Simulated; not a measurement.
Z-matrix (Å, degrees):
```
C
O 1 1.416
H 1 1.092 2 111.1
H 1 1.097 2 110.7 3 121.7
H 1 1.088 2 106.7 3 -119.3
C 2 1.361 1 114.1 3 -66.3
C 6 1.522 2 107.8 1 -172.2
F 6 1.374 2 111.5 1 68.2
H 6 1.101 2 112.4 1 -51.3
F 7 1.352 6 109.0 2 173.1
F 7 1.345 6 110.6 2 -68.0
H 7 1.095 6 111.0 2 53.1
```

Total charge 0; spin multiplicity 1.

(1) List the r2SCAN/def2-TZVPP orbital energies in eV (the Gaussian-basis code of the program). (Estimate.)

## Answers

(1) The calculation gave: Occupied: -666.82, -666.78, -666.42, -516.94, -277.63, -276.98, -274.76, -33.45, -32.18, -31.81, -28.45, -20.47, -18.25, -16.65, -14.67, -14.50, -14.27, -13.52, -13.34, -11.79, -11.41, -10.72, -10.61, -10.21, -10.07, -9.72, -8.85, -8.17, -7.55. Lowest empty: 0.96, 1.31, 1.69, 2.15, 2.62, 3.08, 3.26, 3.64.
